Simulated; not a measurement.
Polarisabilities and homonuclear dispersion coefficients (atomic units). Calculated with a radial shooting solver on a logarithmic mesh with Libxc functionals: non-relativistic Kohn-Sham, exchange-only LDA, spin-polarised, spherical densities, point nucleus; open shells are filled with parallel spins first. Response by self-consistent Sternheimer equations with the Hartree and adiabatic exchange-only LDA kernel. For heavy and open-shell atoms this level of theory can miss by tens of per cent. "Uncoupled" leaves out the induced potential. Quadrupole and octupole values are given only where no p, d or f shell is open. The Sternheimer factor gamma scales a distant field gradient at the nucleus by 1 - gamma.

| species | configuration | alpha1 (bohr^3) | alpha1, uncoupled | alpha2 (bohr^5) | alpha3 (bohr^7) | C6 | C8 | Sternheimer gamma | recommended alpha1 |
|---|---|---|---|---|---|---|---|---|---|
| Ca | [Ar] 4s2 | 162.9 | 318.2 | 3924 | 109400 | 2262 | 281600 | 3.63 | 160.8 +/- 4 |
| Sc+ | [Ar] 3d1 4s1 | 56.83 | 78.18 | - | - | 382.8 | - | - | - |
| Ti2+ | [Ar] 3d2 | 5.722 | 7.096 | - | - | 17.05 | - | - | - |
| V3+ | [Ar] 3d2 | 2.374 | 3.188 | - | - | 6.114 | - | - | - |
| Cr4+ | [Ar] 3d2 | 1.395 | 1.946 | - | - | 3.024 | - | - | - |
| Mn5+ | [Ar] 3d2 | 0.9415 | 1.339 | - | - | 1.721 | - | - | - |
| Fe6+ | [Ar] 3d2 | 0.6824 | 0.9812 | - | - | 1.063 | - | - | - |
| Co7+ | [Ar] 3d2 | 0.5170 | 0.7481 | - | - | 0.6932 | - | - | - |
| Ni8+ | [Ar] 3d2 | 0.4039 | 0.5867 | - | - | 0.4711 | - | - | - |

Recommended values: Schwerdtfeger and Nagle, table of static dipole polarisabilities (2023 update), measured or computed.

Cost: 9 timed runs behind this took 0.47 to 3 s of wall time each (median 0.47 s), on one thread (processor not recorded).
